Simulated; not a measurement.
Consider the atomization: `BN[SiH2]C` → B• + C• + 8 H• + N• + Si•.

Program: an electronic-structure code. Geometries: PBE0-D4/def2-TZVP. ΔE: electronic, gas phase. CCSD(T)/CBS is frozen-core, at the limit of the def2 triple- and quadruple-zeta sets. Functionals use def2-TZVPP. HSE06 is defined as in plane-wave codes. Open shells (•) are unrestricted, without spin–orbit coupling. Spin–orbit coupling would lower the free atoms: a little for B, C, Si. One conformer a species, not always the lowest.

Problem. What is ΔE at CCSD(T)/CBS? (Best estimate.)

Solution. The calculation gave: +4291.4 kJ/mol.

Problem. What do these levels give: r2SCANh-D4, HSE06-D4, B2PLYP, r2SCAN, r2SCANh, CCSD/def2-SVP, SCS-MP2/def2-QZVPP, CCSD/def2-QZVPP, HF/CBS(def2), MP2/CBS(def2), CCSD(T)/cc-pV(D+d)Z, CCSD(T)/CBS(cc)? (Best estimate.)

Solution. The program gave: r2SCANh-D4 4285.0, HSE06-D4 4291.9, B2PLYP 4267.4, r2SCAN 4294.7, r2SCANh 4279.5, CCSD/def2-SVP 4032.8, SCS-MP2/def2-QZVPP 4306.7, CCSD/def2-QZVPP 4204.7, HF/CBS(def2) 3274.6, MP2/CBS(def2) 4315.7, CCSD(T)/cc-pV(D+d)Z 3958.2, CCSD(T)/CBS(cc) 4293.6 kJ/mol.

Problem. What do rigid-rotor, harmonic-oscillator terms from PBE0-D4/def2-TZVP frequencies (298.15 K, 1 bar) make of the CCSD(T)/CBS value? (An estimate is asked.)

Solution. Computed: ΔZPE = -242.6 kJ/mol, ΔH = +4103.1 kJ/mol, ΔS = 1219 J/(mol·K), ΔG = +3739.7 kJ/mol. Open shells count their whole term as degenerate. Modes under 50 cm⁻¹ make the entropy rough.

Largest T1 diagnostic among the species: 0.014.

At CCSD(T), def2-SVP lies −227.9 kJ/mol from the extrapolated value and def2-TZVPP −99.0 kJ/mol: correlation converges slowly with the basis, and small sets miss more of it in the bonded molecule than in its fragments. From PBE to PBE0 (25 % exact exchange), in def2-TZVPP and without D4, ΔE moves by −33.8 kJ/mol: exact exchange takes away binding that semilocal exchange gives to molecules.

Wall-clock times of runs on species here (12 atoms): CCSD(T)/def2-TZVPP single point, 3.9 s on one NVIDIA H100 GPU, with 2 threads; PBE0-D4/def2-TZVPP single point, 5 s on 2 threads; CCSD(T)/cc-pV(D+d)Z single point, 7 s on 2 threads; CCSD(T)/def2-SVP single point, 7.5 s on 2 threads; PBE0-D4/def2-TZVP relaxation, 37 s on 2 threads; PBE0-D4/def2-TZVP vibrational analysis, 3.8 min on 2 threads. The processor wasn't recorded. Some GPUs were shared, so the times are rough. The program was a development build.
